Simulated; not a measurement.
Results of a calculation; reference values are marked as such.
Neutral seaborgium, 106 electrons, occupied as [Rn] 5f14 6d4 7s2. Code: a radial shooting solver on a logarithmic mesh with Libxc functionals. Model: scalar-relativistic Kohn-Sham, LDA (Slater exchange, VWN5 correlation), spin-polarised, spherical densities, finite nucleus; open shells are filled with parallel spins first (spin-orbit coupling, left out, can overturn this in heavy ions); Fermi nuclear charge, rms radius 5.97 fm (estimated from 0.836 A^(1/3) + 0.57 fm); hard spherical wall at 3 bohr.

Unscreened Slater integrals over Kohn-Sham orbitals (hartree). They are taken over the spin-up orbitals. Empty in this configuration: 7p.

integral,value
"F0(7s,7s)",0.47522
"F0(7s,6d)",0.49653
"G2(7s,6d)",0.18741
"F0(7s,5f)",0.58003
"G3(7s,5f)",0.051823
"F0(7s,6p)",0.52933
"G1(7s,6p)",0.095165
"F0(7s,7p)",0.47336
"G1(7s,7p)",0.26935
"F0(6d,6d)",0.53116
"F2(6d,6d)",0.30822
"F4(6d,6d)",0.21564
"F0(6d,5f)",0.62954
"F2(6d,5f)",0.21013
"F4(6d,5f)",0.11012
"G1(6d,5f)",0.093419
"G3(6d,5f)",0.078224
"G5(6d,5f)",0.061332
"F0(6d,6p)",0.57681
"F2(6d,6p)",0.30544
"G1(6d,6p)",0.35044
"G3(6d,6p)",0.22555
"F0(6d,7p)",0.49488
"F2(6d,7p)",0.25027
"G1(6d,7p)",0.10458
"G3(6d,7p)",0.10594
"F0(5f,5f)",1.0339
"F2(5f,5f)",0.51702
"F4(5f,5f)",0.34017
"F6(5f,5f)",0.25094
"F0(5f,6p)",0.75816
"F2(5f,6p)",0.31338
"G2(5f,6p)",0.17657
"G4(5f,6p)",0.13437
"F0(5f,7p)",0.59884
"F2(5f,7p)",0.19484
"G2(5f,7p)",0.064013
"G4(5f,7p)",0.060277
"F0(6p,6p)",0.65461
"F2(6p,6p)",0.36153
"F0(6p,7p)",0.53468
"F2(6p,7p)",0.23863
"G0(6p,7p)",0.053357
"G2(6p,7p)",0.084390
"F0(7p,7p)",0.47530
"F2(7p,7p)",0.24983

Derived for the open shells (J is the average intra-shell exchange parameter used in DFT+U). 6d: Racah B = F2/49 - 5 F4/441 = 0.003845 hartree, C = 35 F4/441 = 0.01711 hartree, C/B = 4.45, F4/F2 = 0.700, J = (F2 + F4)/14 = 0.03742 hartree.

Run time: the calculation behind this took 0.35 s of wall time on one thread (processor not recorded).
